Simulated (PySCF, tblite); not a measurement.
Isomers of C5H15OPSi. All values are computed: GFN2-xTB (tblite) harmonic vibrations without scaling, gas phase. Against measured fundamentals such values can be off by several per cent, at times by over 20. Modes of hydrogen on phosphorus and silicon can be 10 to 20 % off. One conformer each.

Electronic energies: PBE0/pcSseg-1 single points on the GFN2-xTB geometries (PySCF, gas phase).

```csv
SMILES,"electronic energy, lowest = 0 (kcal/mol)"
CCC[Si@H](P)OCC,0.0
CCCC[Si@H](P)OC,3.0
CC(C)P(CO)C[SiH3],34.6
```

Task: How do GFN2-xTB zero-point energies change the relative energies?

Result: 
| SMILES | ZPE (kcal/mol) | of it from modes above 1550 cm⁻¹ | electronic (kcal/mol) | with ZPE, lowest = 0 (kcal/mol) | lowest mode (cm⁻¹) | rings |
| --- | --- | --- | --- | --- | --- | --- |
| CCC[Si@H](P)OCC | 118.5 | 61.1 | 0.0 | 0.0 | 4 | 0 |
| CCCC[Si@H](P)OC | 118.5 | 61.0 | 3.0 | 3.0 | 31 | 0 |
| CC(C)P(CO)C[SiH3] | 116.7 | 61.5 | 34.6 | 32.8 | 45 | 0 |

The zero-point energies span 1.8 kcal/mol, from `CC(C)P(CO)C[SiH3]` to `CCC[Si@H](P)OCC`. The order is unchanged.

Task: And how do the electronic energies of GFN2-xTB itself compare?

Result: `CCC[Si@H](P)OCC` 0.0; `CCCC[Si@H](P)OC` 2.2; `CC(C)P(CO)C[SiH3]` 37.2 kcal/mol, lowest = 0. Against the energies above, taken from the same isomer `CCC[Si@H](P)OCC`, the largest difference is 2.6 kcal/mol.

Wall-clock times with 23 atoms in the input, where recorded: PBE0/pcSseg-1 NMR shielding in PySCF (3 runs), 48 s to 2.1 min each. They ran on one thread of Arm Neoverse V1 (where recorded). The times give a sense of scale. Some hosts were shared with other jobs.
